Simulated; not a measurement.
Reactions of `CB([SiH3])CF`.

Program: an electronic-structure code. Geometries: PBE0-D4/def2-TZVP. ΔE: electronic, gas phase. CCSD(T)/CBS adds triple-zeta CCSD(T) − MP2 to the extrapolated MP2 energy (def2 sets, frozen cores). This one scheme is used for every species. Functionals use def2-TZVPP. For Ga, Ge outer-core shells are correlated without core-valence functions, which leaves a few kJ/mol of doubt a bond. Scalar relativity is left out up to krypton. One conformer a species, not always the lowest.

```
                                                                         reaction  CCSD(T)/CBS(def2) (kJ/mol)
                    `CB([SiH3])CF` + `O[SiH](O)S` → `CB([SiH3])S` + `O[SiH](O)CF`                           ?
                                     `CB([SiH3])CF` + CH₃SH → `CSCF` + `CB[SiH3]`                          39
                        `CB([SiH3])CF` + `C=C=CCCl` → `C=C=C([SiH3])CCl` + `CBCF`                         -24
          `CB([SiH3])CF` + `B[SiH2][GeH3]` → `B[SiH2]B(C)[SiH3]` + `F[CH2][GeH3]`                           ?
                  `CB([SiH3])CF` + `CO[SiH](O)Cl` → `CO[SiH](Cl)O[SiH3]` + `CBCF`                        -119
`CB([SiH3])CF` + `[OH][GeH2][NH][SiH3]` → `CB([SiH3])[SiH3]` + `[OH][GeH2][NH]CF`                         103
              `CB([SiH3])CF` + `[CH3][GaH][Cl]` → `[CH3][GaH][SiH3]` + `CB(Cl)CF`                           3
                        `CB([SiH3])CF` + `N=C=C(O)F` → `OC(F)=C=N[SiH3]` + `CBCF`                         -63
                                  `CB([SiH3])CF` + `N=CO` → `N=COCF` + `CB[SiH3]`                           ?
                          `CB([SiH3])CF` + `[SiH3]SS` → `[SiH3]SS[SiH3]` + `CBCF`                         -76
```

Problem. Fill in the missing values. (An estimate is asked.)

Solution. Computed: `CB([SiH3])CF` + `O[SiH](O)S` → `CB([SiH3])S` + `O[SiH](O)CF`: -13.9 kJ/mol; `CB([SiH3])CF` + `B[SiH2][GeH3]` → `B[SiH2]B(C)[SiH3]` + `F[CH2][GeH3]`: +68.9 kJ/mol; `CB([SiH3])CF` + `N=CO` → `N=COCF` + `CB[SiH3]`: +85.1 kJ/mol.

Largest T1 diagnostic: 0.015, for `B[SiH2]B(C)[SiH3]`.

Wall times of runs on species here (6 to 15 atoms): PBE0-D4/def2-TZVPP single point (27 runs), 0.35 to 11 s each on 2 to 4 threads, plus one NVIDIA H100 GPU for 3 of the runs; PBE0-D4/def2-TZVP vibrational analysis (17 runs), 7.5 s to 3.1 min each on 2 to 4 threads, plus one NVIDIA H100 GPU for one of the runs. They ran on various AMD EPYC, Arm Neoverse and Intel Xeon processors (where recorded). Some hosts and some GPUs were shared, and the program was a development build.
